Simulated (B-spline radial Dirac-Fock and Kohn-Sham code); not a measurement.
# Form factor and incoherent scattering function of Cm⁷⁴⁺

System: Cm⁷⁴⁺, [Ar] 3d4.

The computed values come from an atomic code on a B-spline grid: Dirac-Fock orbitals of the configuration average with a finite nucleus. f₀ is the Fourier transform of the spherical electron density, S the Waller-Hartree incoherent function, and s = sin θ/λ. The electron scattering factor follows from the Mott-Bethe formula f_e = 0.023934 Å⁻¹·(Z − f₀)/s².

```
s (Å⁻¹)      f₀       S  f_e (Å)
      0  22.000   0.000        –
   0.05  21.995   0.005  708.493
    0.1  21.981   0.019  177.158
   0.15  21.957   0.042   78.762
    0.2  21.923   0.075   44.324
   0.25  21.880   0.116   28.384
    0.3  21.827   0.167   19.725
   0.35  21.765   0.227   14.504
    0.4  21.694   0.295   11.115
   0.45  21.614   0.373    8.792
    0.5  21.525   0.458    7.130
    0.6  21.321   0.653    4.965
    0.7  21.083   0.878    3.659
    0.8  20.814   1.132    2.812
    0.9  20.514   1.412    2.230
      1  20.187   1.715    1.814
    1.1  19.835   2.038    1.507
    1.2  19.460   2.379    1.272
    1.4  18.650   3.103    0.945
    1.6  17.779   3.866    0.731
    1.8  16.867   4.648    0.585
      2  15.934   5.433    0.479
    2.5  13.629   7.324    0.315
      3  11.536   9.024    0.225
    3.5   9.783  10.491    0.168
      4   8.407  11.735    0.131
      5   6.614  13.676    0.086
      6   5.616  15.111    0.060
```

f₀ starts at the number of electrons, 22, and has fallen to half at s ≈ 3.15 Å⁻¹. The sum of ⟨r²⟩ over the electrons is 0.2619 bohr². For an ion f_e diverges as s goes to zero, because of the net charge.
